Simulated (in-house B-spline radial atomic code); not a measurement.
Atomic self-consistent-field run: Mt⁸⁺. Level of theory: scalar-relativistic (X2C) OLYP, spin-polarised, spherical fractional occupations, Fermi nucleus of rms radius 6.01962 fm; calculated with a B-spline radial code for spherical atoms.

Command:
```bash
python run_scf.py task.json out
```
Settings (nuclear radius in fm, mass in u):
```
Z                109
configuration    [Rn] 5f14 6d1
hamiltonian      x2c
method           optx,lyp
spin_polarised   True
nucleus          fermi
rms_radius       6.01962
atomic_mass      277.15353
speed_of_light   137.035999084
```

Output (hartree, bohr):
```
 radial grid: 67 intervals, B-splines of order 8, outer radius 22.069 bohr

 iter        energy (Eh)    residual
    1      -43645.544794    2.81e+00
    2      -43667.456472    9.93e-01
    3      -43684.148537    2.12e-01
    4      -43684.702858    7.12e-02
    5      -43684.756659    2.81e-02
    6      -43684.763151    2.18e-03
    7      -43684.763169    1.18e-03
    8      -43684.763197    8.24e-05
    9      -43684.763197    7.94e-06
   10      -43684.763197    1.69e-07

 total energy                    -43684.76320
 kinetic                           60587.0276
 electron-nucleus                -119009.3909
 Hartree                           15427.0010
 exchange-correlation               -689.4008

 orbital      occ     eigenvalue          <r>       <r^2>       <1/r>       r_max
 1s up      1.000     -6521.9028   0.00928964 0.000130464     215.387    0.004518
 1s down    1.000     -6521.9030   0.00928964 0.000130464     215.387    0.004518
 2s up      1.000     -1312.3950    0.0421129  0.00218264     53.5043     0.03591
 2s down    1.000     -1312.3930    0.0421129  0.00218264     53.5043     0.03591
 2p up      3.000     -1022.2282    0.0418815  0.00217872     31.5591     0.03184
 2p down    3.000     -1022.2265    0.0418815  0.00217872     31.5592     0.03184
 3s up      1.000      -351.9512     0.111973   0.0145396     18.0405      0.1045
 3s down    1.000      -351.9505     0.111973   0.0145396     18.0405      0.1045
 3p up      3.000      -273.9474     0.119811    0.016804     12.3622      0.1109
 3p down    3.000      -273.9466     0.119811    0.016804     12.3622      0.1109
 3d up      5.000      -217.4889     0.111801   0.0146073     10.7145      0.0923
 3d down    5.000      -217.4875     0.111801   0.0146073     10.7145      0.0923
 4s up      1.000      -101.6578     0.240641   0.0656209     7.45098      0.2318
 4s down    1.000      -101.6562     0.240641   0.0656209     7.45093      0.2318
 4p up      3.000       -76.2196     0.265867   0.0804795     5.54258      0.2549
 4p down    3.000       -76.2182     0.265866   0.0804786     5.54258      0.2549
 4d up      5.000       -55.0499     0.276868   0.0881737     4.82181      0.2595
 4d down    5.000       -55.0482     0.276866   0.0881721     4.82183      0.2595
 5s up      1.000       -28.4317     0.478881    0.256773     3.34779      0.4636
 5s down    1.000       -28.4282     0.478895     0.25679     3.34771      0.4636
 5p up      3.000       -19.9686     0.546673    0.335691     2.59116      0.5234
 5p down    3.000       -19.9658     0.546695     0.33571     2.59097      0.5235
 4f up      7.000       -35.9165     0.264023   0.0804599     4.43957      0.2189
 4f down    7.000       -35.9149     0.264019   0.0804573     4.43962      0.2189
 5d up      5.000       -12.4449      0.62476    0.442396     2.15686      0.5814
 5d down    5.000       -12.4424     0.624655    0.442185     2.15699      0.5815
 6s up      1.000        -8.0102      0.98764     1.08416     1.44462      0.9307
 6s down    1.000        -7.9928     0.985098     1.07856     1.44948      0.9297
 6p up      3.000        -5.7233      1.18915     1.57244     1.11209       1.108
 6p down    3.000        -5.6890      1.18627     1.56629     1.11674       1.105
 5f up      7.000        -5.7917     0.764426    0.679637     1.69788      0.6535
 5f down    7.000        -5.7847      0.76266    0.676054     1.70087      0.6534
 6d up      1.000        -3.7129      1.51678      2.5695     0.84599        1.38
```

Run time, properties included: 0.39 s on 1 thread of Arm Neoverse V1, with other jobs on the host.

One-electron X2C: radii and densities carry no picture-change correction, so inner-shell <1/r> comes out high (for 1s by about 2 % at Z = 33, 5 % at 54, 10 % at 75, 30 % at 118) and <r> low.
